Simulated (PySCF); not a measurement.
How methods differ on the ionisation energy of No⁸²⁺

No⁸²⁺ [Ar] 3d2 [3d3/2^2, M_J = 2] → No⁸³⁺ [Ar] 3d1 [3d3/2^1, M_J = 3/2], as a difference of total energies. All numbers are calculated (PySCF 2.14, the two-component X2C-1e Hamiltonian, in an uncontracted even-tempered set (14 s from 35 bohr⁻², ratio 2.8; 13 p from 45 bohr⁻², ratio 2.8; 8 d from 45 bohr⁻², ratio 2.8; 3 f from 140 bohr⁻², ratio 3)). Correlated levels: [Ne] frozen; the 68 highest virtual spinors dropped. "Screened" scales the spin-orbit matrix elements by Boettger's factors to mimic the two-electron term; Breit and QED terms are absent.

```json
{"method": "GHF (spin-free)", "ionisation energy (eV)": "11445.1"}
{"method": "GMP2 (spin-free)", "ionisation energy (eV)": "11444.7"}
{"method": "GHF (screened spin-orbit)", "ionisation energy (eV)": "11640.0"}
{"method": "GMP2 (screened spin-orbit)", "ionisation energy (eV)": "11639.9"}
```

Breit and QED terms and the two-electron picture change are absent.

The spin-free rows relax to the high-spin LS determinant and lack the spin-orbit shift.

The labels give the starting determinants; with spin-orbit coupling the two ends relaxed to ⟨J²⟩ = 6.00, ⟨L²⟩ = 10.19, ⟨S²⟩ = 1.72 and ⟨J²⟩ = 3.75, ⟨L²⟩ = 6.27, ⟨S²⟩ = 1.02.

For comparison: 11630 ± 170 eV (theoretical estimate listed by NIST; NIST Atomic Spectra Database, ionization energies).
